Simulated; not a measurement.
# Molecular dynamics of C$_{2}$H$_{7}$BOS

Input file:

```yaml
crystal:
  periodic: [false, false, false]
  atoms:
    - { symbol: C, position_ang: [-1.467588, 1.105185, -0.138484] }
    - { symbol: B, position_ang: [-0.220543, 0.163235, -0.362336] }
    - { symbol: C, position_ang: [0.767214, -0.480262, 0.510454] }
    - { symbol: O, position_ang: [0.937047, -0.574948, 1.882099] }
    - { symbol: S, position_ang: [2.160786, -1.065828, -0.433862] }
    - { symbol: H, position_ang: [-1.612893, 1.323945, 0.937127] }
    - { symbol: H, position_ang: [-2.412311, 0.668477, -0.51122] }
    - { symbol: H, position_ang: [-1.343263, 2.080534, -0.64481] }
    - { symbol: H, position_ang: [0.019697, -0.144786, -1.605393] }
    - { symbol: H, position_ang: [2.077748, -2.463917, -0.438581] }
    - { symbol: H, position_ang: [0.131246, -0.182678, 2.276461] }
    - { symbol: H, position_ang: [1.03986, -0.484255, -1.437556] }
basis:
  gaussian: { orbitals: "6-31G*" }
hamiltonian:
  xc: pbe
md:
  timestep: 0.5
  n_steps: 200
  ensemble: nve
  temperature: 300.0
  initial_velocities: maxwell_boltzmann
  seed: 5086
```

Run as:

```bash
$ dft run input.yaml --threads 2 --pin off --max-ram 3072MiB --backend cpu --events-out ev --progress --plain --runs-dir out
```

It starts at the highest image of a converged band. Of that band: The profile has 2 maxima (images 1, 6) with wells between them (image 2): this band takes more than one step, which may be the mechanism or a detour left from its start path. Neighbouring images differ by up to 2.0 eV, so the band resolves the path poorly. A vibrational analysis at the climbing image gives one clearly imaginary mode, 843i cm⁻¹: a first-order saddle point.

Output, in part (one step line in 7, the closing report, with atoms numbered from 0):

```
md step     0: t =     0.00 fs  T =   300.0 K  F+E_penalty+E_count = -15732.05293272 eV  E_kin = 0.387780 eV  conserved = -15731.66515273 eV  (31 SCF iters)
md step     7: t =     3.50 fs  T =   166.1 K  F+E_penalty+E_count = -15731.87851888 eV  E_kin = 0.214730 eV  conserved = -15731.66378868 eV  (32 SCF iters)
md step    14: t =     7.00 fs  T =   103.7 K  F+E_penalty+E_count = -15731.79752120 eV  E_kin = 0.134081 eV  conserved = -15731.66343985 eV  (32 SCF iters)
md step    21: t =    10.50 fs  T =   168.0 K  F+E_penalty+E_count = -15731.88147761 eV  E_kin = 0.217201 eV  conserved = -15731.66427664 eV  (32 SCF iters)
md step    28: t =    14.00 fs  T =   169.2 K  F+E_penalty+E_count = -15731.88315916 eV  E_kin = 0.218697 eV  conserved = -15731.66446227 eV  (32 SCF iters)
md step    35: t =    17.50 fs  T =   148.2 K  F+E_penalty+E_count = -15731.85557244 eV  E_kin = 0.191530 eV  conserved = -15731.66404265 eV  (32 SCF iters)
md step    42: t =    21.00 fs  T =   231.0 K  F+E_penalty+E_count = -15731.96227661 eV  E_kin = 0.298562 eV  conserved = -15731.66371467 eV  (32 SCF iters)
md step    49: t =    24.50 fs  T =   395.6 K  F+E_penalty+E_count = -15732.17539168 eV  E_kin = 0.511374 eV  conserved = -15731.66401749 eV  (32 SCF iters)
md step    56: t =    28.00 fs  T =   580.7 K  F+E_penalty+E_count = -15732.41495868 eV  E_kin = 0.750561 eV  conserved = -15731.66439728 eV  (32 SCF iters)
md step    63: t =    31.50 fs  T =   776.5 K  F+E_penalty+E_count = -15732.66817999 eV  E_kin = 1.003664 eV  conserved = -15731.66451556 eV  (32 SCF iters)
md step    70: t =    35.00 fs  T =   872.5 K  F+E_penalty+E_count = -15732.79205497 eV  E_kin = 1.127792 eV  conserved = -15731.66426300 eV  (32 SCF iters)
md step    77: t =    38.50 fs  T =   889.3 K  F+E_penalty+E_count = -15732.81357493 eV  E_kin = 1.149462 eV  conserved = -15731.66411305 eV  (34 SCF iters)
md step    84: t =    42.00 fs  T =  1060.0 K  F+E_penalty+E_count = -15733.03509554 eV  E_kin = 1.370173 eV  conserved = -15731.66492229 eV  (32 SCF iters)
md step    91: t =    45.50 fs  T =  1157.9 K  F+E_penalty+E_count = -15733.16179218 eV  E_kin = 1.496659 eV  conserved = -15731.66513275 eV  (31 SCF iters)
md step    98: t =    49.00 fs  T =   979.7 K  F+E_penalty+E_count = -15732.93025536 eV  E_kin = 1.266408 eV  conserved = -15731.66384688 eV  (32 SCF iters)
md step   105: t =    52.50 fs  T =  1039.7 K  F+E_penalty+E_count = -15733.00797664 eV  E_kin = 1.343905 eV  conserved = -15731.66407159 eV  (31 SCF iters)
md step   112: t =    56.00 fs  T =  1381.5 K  F+E_penalty+E_count = -15733.45153036 eV  E_kin = 1.785680 eV  conserved = -15731.66585000 eV  (31 SCF iters)
md step   119: t =    59.50 fs  T =  1305.5 K  F+E_penalty+E_count = -15733.35262313 eV  E_kin = 1.687543 eV  conserved = -15731.66507979 eV  (31 SCF iters)
md step   126: t =    63.00 fs  T =   918.7 K  F+E_penalty+E_count = -15732.85123861 eV  E_kin = 1.187502 eV  conserved = -15731.66373705 eV  (33 SCF iters)
md step   133: t =    66.50 fs  T =   783.8 K  F+E_penalty+E_count = -15732.67709418 eV  E_kin = 1.013139 eV  conserved = -15731.66395556 eV  (34 SCF iters)
md step   140: t =    70.00 fs  T =   981.4 K  F+E_penalty+E_count = -15732.93336500 eV  E_kin = 1.268550 eV  conserved = -15731.66481543 eV  (32 SCF iters)
md step   147: t =    73.50 fs  T =  1147.8 K  F+E_penalty+E_count = -15733.14869747 eV  E_kin = 1.483647 eV  conserved = -15731.66504998 eV  (31 SCF iters)
md step   154: t =    77.00 fs  T =  1057.1 K  F+E_penalty+E_count = -15733.03067558 eV  E_kin = 1.366386 eV  conserved = -15731.66428935 eV  (31 SCF iters)
md step   161: t =    80.50 fs  T =   996.4 K  F+E_penalty+E_count = -15732.95300726 eV  E_kin = 1.287907 eV  conserved = -15731.66510066 eV  (32 SCF iters)
md step   168: t =    84.00 fs  T =   905.9 K  F+E_penalty+E_count = -15732.83509725 eV  E_kin = 1.171016 eV  conserved = -15731.66408140 eV  (31 SCF iters)
md step   175: t =    87.50 fs  T =  1076.8 K  F+E_penalty+E_count = -15733.05702909 eV  E_kin = 1.391832 eV  conserved = -15731.66519750 eV  (31 SCF iters)
md step   182: t =    91.00 fs  T =  1066.8 K  F+E_penalty+E_count = -15733.04346459 eV  E_kin = 1.378965 eV  conserved = -15731.66449987 eV  (30 SCF iters)
md step   189: t =    94.50 fs  T =  1094.6 K  F+E_penalty+E_count = -15733.07986866 eV  E_kin = 1.414822 eV  conserved = -15731.66504631 eV  (32 SCF iters)
md step   196: t =    98.00 fs  T =  1068.3 K  F+E_penalty+E_count = -15733.04533868 eV  E_kin = 1.380945 eV  conserved = -15731.66439319 eV  (31 SCF iters)
md step   200: t =   100.00 fs  T =  1062.0 K  F+E_penalty+E_count = -15733.03715656 eV  E_kin = 1.372773 eV  conserved = -15731.66438363 eV  (32 SCF iters)
Total energy: -15733.03718560 eV, -578.1784523352 hartree
Atom 0 at    -1.351664     1.073178     0.378360 Å, force     1.478739    -1.286426    -0.232249 eV/Å
Atom 1 at    -0.309829     0.159659    -0.754490 Å, force    -1.835020     0.847453     2.071183 eV/Å
Atom 2 at     0.763383    -0.538312     0.171723 Å, force    -0.378500     1.839269    -1.473283 eV/Å
Atom 3 at     0.581795    -0.387703     1.468303 Å, force     0.778902    -1.037780     0.499165 eV/Å
Atom 4 at     2.363539    -1.200894    -0.259978 Å, force    -1.050136     0.328782     0.707967 eV/Å
Atom 5 at    -0.564654     1.580071     0.990126 Å, force    -0.543673     0.458173     0.086493 eV/Å
Atom 6 at    -1.938916     0.405701     1.049137 Å, force    -0.031969    -0.020712     0.053466 eV/Å
Atom 7 at    -2.064993     1.860475     0.112591 Å, force     0.059237     0.024842    -0.670043 eV/Å
Atom 8 at    -0.860126    -0.685718    -1.355600 Å, force    -0.877009    -1.370275    -0.330737 eV/Å
Atom 9 at     2.609628    -0.847850     1.024353 Å, force     0.989095    -0.482053     0.190210 eV/Å
Atom 10 at    -0.283909     0.097723     1.592380 Å, force     0.059271     0.004790    -0.178306 eV/Å
Atom 11 at    -0.185180     0.822269    -1.716455 Å, force     1.351064     0.693938    -0.723865 eV/Å
Dipole moment:     0.338749    -0.114980     0.509285 e Å
```

All steps were run. The conserved energy stayed within 0.15 meV per atom of its start (net change 0.064 meV per atom), so the integration is sound. The kinetic energy rose, since the run started high on the potential surface and went downhill. A run of 0.1 ps of so small a system gives no equilibrium averages. The orbitals stay closed-shell, which can raise the energy where a bond breaks towards radicals; this wasn't checked here.

Between its relaxed ends the band would form B2–H12, S5–H10 and break B2–S5, C3–H10, S5–H12. These pairs go: B2–H12 1.78 → 1.17 Å, S5–H10 1.40 → 1.35 Å, B2–S5 2.68 → 3.04 Å, C3–H10 2.56 → 2.06 Å, S5–H12 1.61 → 3.57 Å. In the last frame they stand as after the step (other bonds may differ from the relaxed reactants and products). It ends as one piece, C2H7BOS. Pairs count as bonded within 1.25 times the sum of covalent radii (0.12 Å more for H–H).

Last frame:

```xyz
12
Properties=species:S:1:pos:R:3
C -1.352 1.073 0.378
B -0.310 0.160 -0.754
C 0.763 -0.538 0.172
O 0.582 -0.388 1.468
S 2.364 -1.201 -0.260
H -0.565 1.580 0.990
H -1.939 0.406 1.049
H -2.065 1.861 0.113
H -0.860 -0.686 -1.356
H 2.610 -0.848 1.024
H -0.284 0.098 1.592
H -0.185 0.822 -1.716
```

Time of the run: 5 min on 2 threads of Arm Neoverse V2, on a shared host, peak memory 0.13 GiB.
